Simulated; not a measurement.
CH$_{5}$FInN (`N[CH](F)[InH2]`) at its PBE0-D4/def2-TZVP geometry, where that method's forces vanish. The species carries charge 0 and has multiplicity 1. In: def2 effective core potential.

```tsv
atom	x (Å)	y (Å)	z (Å)
N1	1.089	-0.888	-0.383
C2	0.037	-0.514	0.462
F3	0.497	0.027	1.713
In4	-1.196	1.080	-0.390
H5	1.682	-1.619	-0.009
H6	1.656	-0.115	-0.703
H7	-0.530	-1.402	0.747
H8	-2.910	1.104	-0.222
H9	-0.326	2.327	-1.215
```

(1) For each bond, give half the difference of the two atoms' forces along it (eV/Å; positive pushes the atoms apart) under PBE-D4, r2SCAN-D4, B3LYP-D4, ωB97M-V in def2-TZVPP. (Best estimate.)

## Answers

(1) Computed: 
```json
{"bond": "N1–C2", "length (Å)": "1.400", "PBE-D4": "-0.05", "r2SCAN-D4": "0.05", "B3LYP-D4": "0.12", "ωB97M-V": "0.31"}
{"bond": "N1–H5", "length (Å)": "1.013", "PBE-D4": "0.25", "r2SCAN-D4": "0.02", "B3LYP-D4": "-0.04", "ωB97M-V": "-0.12"}
{"bond": "N1–H6", "length (Å)": "1.010", "PBE-D4": "0.22", "r2SCAN-D4": "-0.01", "B3LYP-D4": "-0.04", "ωB97M-V": "-0.09"}
{"bond": "C2–F3", "length (Å)": "1.438", "PBE-D4": "0.54", "r2SCAN-D4": "0.39", "B3LYP-D4": "0.37", "ωB97M-V": "0.19"}
{"bond": "C2–In4", "length (Å)": "2.188", "PBE-D4": "0.01", "r2SCAN-D4": "-0.02", "B3LYP-D4": "0.10", "ωB97M-V": "-0.14"}
{"bond": "C2–H7", "length (Å)": "1.091", "PBE-D4": "0.06", "r2SCAN-D4": "-0.09", "B3LYP-D4": "-0.22", "ωB97M-V": "-0.16"}
{"bond": "In4–H8", "length (Å)": "1.722", "PBE-D4": "0.04", "r2SCAN-D4": "-0.03", "B3LYP-D4": "-0.02", "ωB97M-V": "-0.05"}
{"bond": "In4–H9", "length (Å)": "1.730", "PBE-D4": "0.06", "r2SCAN-D4": "-0.03", "B3LYP-D4": "0.00", "ωB97M-V": "-0.06"}
```

B3LYP here is the variant with VWN-RPA as its local correlation; programs differ in this.

Wall-clock times of runs on this molecule (9 atoms): PBE-D4/def2-TZVPP single point, 2.1 s; PBE0-D4/def2-TZVPP single point, 2.4 s; r2SCAN-D4/def2-TZVPP single point, 4.2 s; B97M-V/def2-TZVPP single point, 7.5 s; PBE0-D4/def2-TZVP relaxation, 32 s; PBE0-D4/def2-TZVP vibrational analysis, 1.7 min. They ran on 4 threads of Arm Neoverse V1. The hosts were shared, and the program was a development build.
